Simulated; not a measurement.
Reaction (substitution at a C–Si bond): `C[Si]1(Cl)CN1` + `[CH3][GeH]([SH])[Cl]` → `C[S][GeH]([CH3])[Cl]` + `Cl[SiH]1CN1`

Calculated with an electronic-structure code (gas phase, PBE0-D4/def2-TZVP geometries, no zero-point term in ΔE). CBS: MP2 limit from def2 TZ/QZ plus the TZ coupled-cluster correction, frozen cores. Functionals use def2-TZVPP. B3LYP here is the variant with VWN-RPA as its local correlation; programs differ in this. For Ge outer-core shells are correlated without core-valence functions, which leaves a few kJ/mol of doubt a bond. Scalar relativity is left out up to krypton. Each species was taken in one conformer, which may not be the lowest.

```tsv
level	ΔE (kJ/mol)	difference from CCSD(T)/CBS
PBE-D4	67.6	-1.0
BLYP-D4	65.6	-3.0
B97M-V	74.4	5.8
PBE0-D4	70.0	1.4
B3LYP-D4	68.2	-0.4
ωB97M-V	71.7	3.1
B2PLYP	69.0	0.4
PBE	67.5	-1.1
BLYP	65.8	-2.8
r2SCAN0	73.0	4.4
BHLYP	70.0	1.4
HF/def2-SVP	70.3	1.7
SCS-MP2/def2-TZVPP	67.4	-1.2
CCSD(T)/def2-TZVPP	70.1	1.5
MP2/CBS(def2)	69.2	0.6
CCSD/CBS(def2)	69.3	0.7
CCSD(T)/CBS	68.6	0
```

Largest T1 diagnostic among the species: 0.011.

Leaving LDA and LC-ωPBE aside and taking each functional with its dispersion term where it has one, the values, not all of them listed here, spread over 9.2 kJ/mol, from revPBE-D4 to B97M-V. LDA lies +4.3 kJ/mol from PBE without D4. From BLYP to BHLYP (50 % exact exchange), in def2-TZVPP and without D4, ΔE moves by +4.2 kJ/mol.

CCSD(T)/CBS has its own doubt, a few kJ/mol and more with outer-core shells, so smaller differences from it don't rank the levels.

Wall-clock times of runs on species here (8 to 12 atoms): BLYP-D4/def2-TZVPP single point (4 runs), 1.9 to 3.3 s each on 2 to 4 threads, plus one NVIDIA H100 GPU for one of the runs; PBE0-D4/def2-TZVP vibrational analysis (4 runs), 33 s to 3.1 min each on 2 to 4 threads, plus one NVIDIA H100 GPU for 2 of the runs. They ran on various AMD EPYC and Intel Xeon processors (where recorded). Some hosts and some GPUs were shared, so the times are rough. The program was a development build.
